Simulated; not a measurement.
Results of a calculation; reference values are marked as such.
Species: Sg VII. Configuration: [Rn] 5f14 (the NIST ground configuration). Code: a radial shooting solver on a logarithmic mesh with Libxc functionals. Model: scalar-relativistic Kohn-Sham, SCAN, spin-polarised, spherical densities, finite nucleus; meta-GGA in the generalised Kohn-Sham scheme; Fermi nuclear charge, rms radius 5.97 fm (estimated from 0.836 A^(1/3) + 0.57 fm).

Normalised radial functions P(r) = r R(r), r in bohr:

r	5d
0.0007295	0.0000
0.0008425	0.0000
0.000973	0.0001
0.001124	0.0001
0.001298	0.0001
0.001499	0.0002
0.001731	0.0003
0.001999	0.0004
0.002309	0.0005
0.002666	0.0008
0.003079	0.0011
0.003556	0.0016
0.004107	0.0024
0.004743	0.0034
0.005477	0.0049
0.006326	0.0071
0.007306	0.0102
0.008437	0.0146
0.009744	0.0207
0.01125	0.0294
0.013	0.0413
0.01501	0.0577
0.01733	0.0797
0.02002	0.1089
0.02312	0.1468
0.0267	0.1946
0.03083	0.2530
0.03561	0.3215
0.04113	0.3975
0.0475	0.4756
0.05485	0.5464
0.06335	0.5960
0.07316	0.6073
0.08449	0.5617
0.09758	0.4440
0.1127	0.2477
0.1301	-0.0175
0.1503	-0.3196
0.1736	-0.6023
0.2005	-0.7976
0.2315	-0.8383
0.2674	-0.6816
0.3088	-0.3304
0.3566	0.1617
0.4118	0.6865
0.4756	1.1300
0.5493	1.4005
0.6344	1.4503
0.7326	1.3053
0.8461	1.0382
0.9771	0.7357
1.128	0.4645
1.303	0.2602
1.505	0.1281
1.738	0.0546
2.007	0.0202
2.318	0.0062
2.677	0.0015
3.092	0.0003
3.571	0.0000
4.124	0.0000

5d: eigenvalue -265.62 eV, 2 radial nodes at r = 0.129, 0.341 bohr, <r> = 0.660 bohr, 90 % of the charge inside 0.953 bohr.

Timing: the calculation behind this took 0.4 s (wall time) on one thread (processor not recorded).
